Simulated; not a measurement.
At4+, configuration [Hg] 6p1. Method: Dirac Kohn-Sham, exchange-only PBE, spin-unpolarised, spherical densities, finite nucleus; open shells fill j = l - 1/2 first; Fermi nuclear charge, rms radius 5.5391 fm; computed with a radial shooting solver on a logarithmic mesh with Libxc functionals.

Normalised radial functions P(r) = r R(r) (large component), r in bohr:

```
   r/bohr * 5p3/2, o 6s1/2, + 6p1/2 (the largest magnitude, 1.2, reaches the edge; | marks zero, & curves that meet)
 0.001444                             &o
 0.002259                             & o
 0.003536                             *+o
 0.005535                             |&o
 0.008664                             |+&
  0.01356                             |o+ *
  0.02122                            o|  +  *
  0.03322                          o  |  +    *
  0.05199                          o  |+   *
  0.08073                         *+  | o
   0.1264                  *      +   |    o
   0.1978                           o * +
   0.3096                      o      |     +         *
   0.4845                         + * |     o
   0.7583  *                  +       |       o
    1.187          *      o           |       +
    1.858          o              *   |                  +
    2.908                     o       *          +
    4.551                            o* +
    7.123                             &
```

5p3/2: eigenvalue -148.80 eV, 3 radial nodes at r = 0.0688, 0.196, 0.471 bohr, <r> = 0.919 bohr, 90 % of the charge inside 1.32 bohr. 6s1/2: eigenvalue -56.256 eV, 5 radial nodes at r = 0.0177, 0.0715, 0.184, 0.411, 0.928 bohr, <r> = 1.83 bohr, 90 % of the charge inside 2.59 bohr. 6p1/2: eigenvalue -44.158 eV, 4 radial nodes at r = 0.0596, 0.176, 0.416, 0.990 bohr, <r> = 2.06 bohr, 90 % of the charge inside 2.95 bohr.

Time and hardware: the run behind this took 0.21 s (wall time) on one thread (processor not recorded).
